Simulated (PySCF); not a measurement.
This PySCF input asks for the NMR shieldings of `C=[C]1[SiH2]C[CH2][GeH2]1`, C4H10GeSi; the geometry comes from GFN2-xTB.

```python
import basis_set_exchange as bse
import numpy as np
from pyscf import gto, dft
from pyscf.prop import nmr

atoms = """
C     2.462897   -0.711448   -0.151224
C     1.191444   -0.344991   -0.071037
Si   -0.244060   -1.434407    0.506016
C    -1.615853   -0.119023    0.664528
C    -1.462167    0.933060   -0.437587
Ge    0.456579    1.414944   -0.556188
H     2.792460   -1.702343    0.130150
H     3.238172   -0.043264   -0.499672
H     0.022088   -2.088589    1.790393
H    -0.583133   -2.418853   -0.530967
H    -1.521754    0.369680    1.637310
H    -2.615529   -0.555216    0.634194
H    -1.771159    0.503922   -1.394119
H    -2.113864    1.788836   -0.254508
H     0.898432    1.927962   -1.906908
H     0.857847    2.488673    0.428209
"""
names = dict.fromkeys(["C", "Si", "Ge", "H"], "pcSseg-1")
basis = {el: gto.basis.parse(bse.get_basis(n, elements=[el], fmt="nwchem")) for el, n in names.items()}
mol = gto.M(atom=atoms, basis=basis, charge=0, verbose=0)
mf = dft.RKS(mol, xc="PBE0")
mf.grids.level = 2
mf.grids.alignment = dft.numint.BLKSIZE   # the property module wants whole blocks of grid points
mf.conv_tol = 1e-9
mf.kernel()

calc = nmr.RKS(mf)   # GIAO
C = mf.mo_coeff
Co = C[:, mf.mo_occ > 0]
resp = mf.gen_response(singlet=True, hermi=2)
def vind(x):   # induced exchange potential for any number of trial vectors
    d = np.einsum("pi,xij,qj->xpq", C, 2 * x.reshape(-1, C.shape[1], Co.shape[1]), Co, optimize=True)
    return np.einsum("xpq,pi,qj->xij", resp(d - d.transpose(0, 2, 1)), C, Co, optimize=True).ravel()
mo1, _ = nmr.rhf.solve_mo1(calc, with_cphf=vind)
sigma = calc.kernel(mo1)
for i, s in enumerate(sigma):   # ppm
    w = np.linalg.eigvalsh((s + s.T) / 2)
    print("%2d %-2s iso %8.1f  s11 %8.1f  s22 %8.1f  s33 %8.1f" % (i, mol.atom_pure_symbol(i), w.mean(), *w))
```

Q: What does it print?

A: 
```
 0 C  iso     33.0  s11    -93.0  s22     33.2  s33    158.9
 1 C  iso     36.3  s11    -61.5  s22     -0.9  s33    171.3
 2 Si iso    391.5  s11    336.8  s22    388.9  s33    448.7
 3 C  iso    175.9  s11    162.4  s22    172.5  s33    192.9
 4 C  iso    175.3  s11    160.2  s22    175.6  s33    190.0
 5 Ge iso   1471.2  s11   1346.3  s22   1444.3  s33   1623.1
 6 H  iso     24.5  s11     20.9  s22     23.0  s33     29.7
 7 H  iso     24.6  s11     20.7  s22     22.7  s33     30.5
 8 H  iso     27.2  s11     23.8  s22     24.9  s33     32.9
 9 H  iso     27.3  s11     23.9  s22     25.2  s33     33.0
10 H  iso     30.7  s11     25.8  s22     28.3  s33     37.8
11 H  iso     30.3  s11     24.6  s22     27.6  s33     38.6
12 H  iso     30.5  s11     25.2  s22     28.5  s33     37.9
13 H  iso     30.1  s11     24.1  s22     27.7  s33     38.3
14 H  iso     27.3  s11     21.0  s22     21.7  s33     39.0
15 H  iso     27.4  s11     21.3  s22     21.9  s33     39.0
```

These numbers come from an equivalent density-fitted implementation of the same equations, which agrees with the script to about 0.01 ppm for H and up to a few tenths of a ppm for heavy atoms, so last digits may differ.

Relativistic effects, spin–orbit coupling among them, are left out; they matter for Ge and for the light atoms bonded to it.

Size and cost of the density-fitted run: 183 basis functions, 52 s wall time on 1 thread of an Arm Neoverse N1, shared host; peak memory 0.89 GiB.
